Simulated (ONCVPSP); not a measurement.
**Sm ONCV: all-electron and pseudo phase curves**

| Item | Value |
| --- | --- |
| Element | samarium |
| Generator | ONCVPSP 4.0.1 |
| Type | optimised norm-conserving Vanderbilt (ONCV) |
| Functional | PBE |
| Relativity | scalar-relativistic |
| Frozen core | [Kr] 4d10 |
| Valence charge | 16 |
| Reference configuration | 4f5 5s2 5p6 5d1 6s2 |
| Partial waves | 5s+6s: rc 2.50 bohr, ncon 3, nbas 6, qcut 4.3 1/bohr, 2 projectors; 5p: rc 2.20 bohr, ncon 4, nbas 8, qcut 7.3 1/bohr, 3 projectors, debl 1.6 Ha; 5d: rc 2.50 bohr, ncon 4, nbas 7, qcut 4.4 1/bohr, 1 projector; 4f: rc 1.00 bohr, ncon 4, nbas 8, qcut 20.1 1/bohr, 2 projectors, debl 1.4 Ha |
| Local potential | polynomial inside 0.70 bohr (lpopt 2, dvloc0 0 Ha) |
| Core correction | polynomial model core, fcfact 0.25 |

The phase is arctan(r·R′/R) of the radial function R(r), unwrapped; energies in Ha, scanned from -3 to 5 Ha. A pole is an energy at which the radial function vanishes at the test radius. The pseudo phase is shifted by a multiple of π to meet the all-electron one at the reference energy, and phase errors are pseudo minus all-electron; the curves can meet again beyond the range given. Levels narrower than the energy grid can be missing from the lists of poles.

| channel | radius (bohr) | reference energy (Ha) | poles, all-electron | poles, pseudo | unbroken range about the reference energy with phases within 0.05 rad | phase error 1 Ha above the reference energy (rad) |
| --- | --- | --- | --- | --- | --- | --- |
| s | 2.53 | -0.15 | -1.62, 2.37 | -1.62, 2.19, 4.95 | below 2.7 | -0.005 |
| p | 2.24 | -0.96 | -0.47, 4.87 | -0.47, 3.42, 4.87 | below 3.4 | +0.000 |
| d | 2.53 | -0.10 | 0.59, 4.59 | 0.53, 1.11 | below 0.7 | -1.460 |
| f | 1.01 | -0.29 | 1.88 | 1.88 | the whole range | -0.000 |

Note: ghosts flagged at negative energy: s at -196.4 eV; GHOST(+) flagged for d at 26.5 eV, p at 93.1 eV. A true bound ghost makes a file unfit for plane-wave use.

Phases in the f channel:

| E (Ha) | all-electron | pseudo |
| --- | --- | --- |
| -2.98 | 0.721 | 0.721 |
| -2.76 | 0.640 | 0.640 |
| -2.54 | 0.542 | 0.542 |
| -2.32 | 0.422 | 0.422 |
| -2.10 | 0.277 | 0.277 |
| -1.88 | 0.107 | 0.107 |
| -1.66 | -0.086 | -0.086 |
| -1.44 | -0.290 | -0.290 |
| -1.22 | -0.490 | -0.490 |
| -1.00 | -0.673 | -0.673 |
| -0.78 | -0.831 | -0.831 |
| -0.56 | -0.963 | -0.963 |
| -0.34 | -1.072 | -1.072 |
| -0.12 | -1.162 | -1.162 |
| 0.10 | -1.237 | -1.237 |
| 0.32 | -1.300 | -1.300 |
| 0.54 | -1.354 | -1.354 |
| 0.76 | -1.401 | -1.401 |
| 0.98 | -1.442 | -1.442 |
| 1.20 | -1.478 | -1.478 |
| 1.42 | -1.511 | -1.511 |
| 1.64 | -1.541 | -1.541 |
| 1.86 | -1.569 | -1.569 |
| 2.08 | -1.595 | -1.595 |
| 2.30 | -1.619 | -1.619 |
| 2.52 | -1.642 | -1.642 |
| 2.74 | -1.665 | -1.665 |
| 2.96 | -1.687 | -1.687 |
| 3.18 | -1.708 | -1.708 |
| 3.40 | -1.730 | -1.730 |
| 3.62 | -1.752 | -1.752 |
| 3.84 | -1.774 | -1.774 |
| 4.06 | -1.797 | -1.797 |
| 4.28 | -1.821 | -1.821 |
| 4.50 | -1.846 | -1.845 |
| 4.72 | -1.872 | -1.872 |
| 4.94 | -1.900 | -1.900 |

Timing: the ONCVPSP run behind this took 6.8 s of wall time on one thread (processor not recorded).
